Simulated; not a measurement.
Ideal-gas functions of BClFH₄NSi, SMILES `NB[SiH](F)Cl` at 600 K and 1 bar, from a frequency run at PBE0-D4/def2-TZVP.

Molar mass 111.39 g/mol, point group C1 (symmetry number 1), electronic degeneracy 1, moments of inertia 107.747, 267.157, 328.976 u Å². Harmonic wavenumbers (cm⁻¹, unscaled): 63, 111, 174, 250, 375, 509, 574, 604, 684, 801, 813, 871, 899, 924, 1147, 1377, 1649, 2230, 2617, 3592, 3684.

Use S(trans) = R[1.5 ln M + 2.5 ln T − 1.1517]; rotational temperatures θ = 24.2544 K / I; S(rot) = R[ln(√π/σ · √(T³/θAθBθC)) + 1.5]; for each mode x = 1.438777 ν̃/T, S = R[x/(eˣ − 1) − ln(1 − e⁻ˣ)] and H = RT x/(eˣ − 1); 1 cm⁻¹ = 0.0119627 kJ/mol; R = 8.31446 J/(mol·K).

Problem. By hand: the entropy, in J/(mol·K).

Solution. Translation 182.2. Rotation: θ = 0.2251, 0.0908, 0.0737 K, giving 124.0. Vibration, mode by mode: 24.04, 19.34, 15.64, 12.69, 9.47, 7.15, 6.28, 5.93, 5.07, 4.06, 3.97, 3.55, 3.37, 3.22, 2.11, 1.36, 0.80, 0.25, 0.11, 0.01, 0.01, in all 128.5. Electronic 0.0. Sum 434.7 J/(mol·K).

Problem. By hand: H − E and G − E in kJ/mol, counted from the electronic energy.

Solution. Zero-point energy ½ × 23948 × 0.0119627 = 143.2; thermal vibration 38.4; translation, rotation and pV give 4 RT = 20.0. H − E = 201.6 kJ/mol, and G − E = 201.6 − 600 × 434.7/1000 = -59.2 kJ/mol.

Vibration gives 30 % of the entropy, 43.4 J/(mol·K) of it from the modes under 150 cm⁻¹: soft modes count most, and the harmonic formula is weakest for them. The sum counts one conformer and one mirror image; others add a mixing term.

Wall-clock times of runs on this molecule (9 atoms): PBE0-D4/def2-TZVP relaxation, 47 s; PBE0-D4/def2-TZVP vibrational analysis, 2.7 min. They ran on 4 threads of Arm Neoverse N1. The hosts were shared with other jobs. The program was a development build.
